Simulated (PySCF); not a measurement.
In(OMe2)Me3, C5H15InO.
SMILES: `C[O](C)->[In]([CH3])([CH3])[CH3]`

The closed-shell ground state was solved at several levels (PySCF, density fitting, gas phase). Isolated species at its PBE0-D3(BJ)/def2-SVP geometry, gas phase. Atoms past krypton carry effective core potentials; spin–orbit coupling is left out.

```
                          level  basis functions  total energy (Eh)  HOMO (eV)  LUMO (eV)  gap (eV)  dipole (D)
 KT2/pcSseg-1 (def2-TZVP on In)              227          -470.5159      -5.43      -0.42      5.01        3.25
PBE0/pcSseg-1 (def2-TZVP on In)              227          -464.5264      -6.50       0.45      6.95        3.36
```

Question: Estimate the row for PBE0/def2-SVPD, a basis of 275 functions; the other rows only guide the guess.

Answer: Total energy -464.3652 Eh, HOMO -6.58 eV, LUMO -0.04 eV, gap 6.54 eV, dipole 3.22 D.

Question: Over all these levels, which gives the widest orbital gap and which the narrowest?

Answer: PBE0/pcSseg-1 (def2-TZVP on In) (global hybrid, 25 % exact exchange) has the widest, 6.95 eV, and KT2/pcSseg-1 (def2-TZVP on In) (GGA) the narrowest, 5.01 eV. The two share the basis. From the narrowest to the widest the HOMO moves by -1.07 eV and the LUMO by +0.87 eV.

Question: How far do the dipole and the HOMO energy spread over the levels?

Answer: The dipole runs from 3.22 to 3.36 D (mean 3.28 D) and the HOMO from -6.58 to -5.43 eV.

Wall-clock times with 22 atoms in the input: PBE0/pcSseg-1 In:def2-TZVP NMR shielding, 3.3 min; KT2/pcSseg-1 In:def2-TZVP NMR shielding, 4.2 min; TDDFT PBE0/def2-SVPD, 4.7 min. They ran on one thread of Intel Xeon at 2.5 GHz. The times give a sense of scale, and aren't a controlled comparison. The hosts were shared with other jobs.
